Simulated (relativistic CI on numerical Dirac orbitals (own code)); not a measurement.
Computed by Dirac-Coulomb-Breit CI, separate exchange-only KLI orbitals for each configuration, QED by a radiative potential, unscaled Slater integrals (own radial code, finite nucleus).

The strongest absorption lines from the ground level of an ion, among the configurations computed and to levels below about 585 eV (vacuum wavelength in Å, gf): 26.389 (0.041), 27.261 (3), 32.898 (0.24).

(1) Which ion is it?
A. Md59+
B. Md61+
C. Sg66+
D. Pa51+

Results:

(1) B. Md61+ has 40 electrons and the ground level 4s²4p⁶4d⁴ ³P0; the strongest line goes to 4s²4p⁶4d³4f ³D°1. The pattern of lines fixes the number of electrons, and along that sequence the line energies rise steadily with the charge (about as its square where n changes within one kind of shell, about linearly where n is kept but much faster in heavy ions where fine structure, which grows about as Z⁴, sets the gap, and irregularly where shells cross), which fixes Z. Configurations outside the model, such as inner-shell arrays, can give stronger lines. At this charge energies of transitions that change n are usually good to better than 1 %, and those within a shell (Δn = 0) to a few per cent.

LS names give the leading component of a level, which can be under half, so a name can repeat, a term be missing and a line seem to break the LS rules.

The calculation behind this took 1.3 s of wall time on one thread of Intel Xeon 6975P-C (Granite Rapids). The host was shared with other jobs.
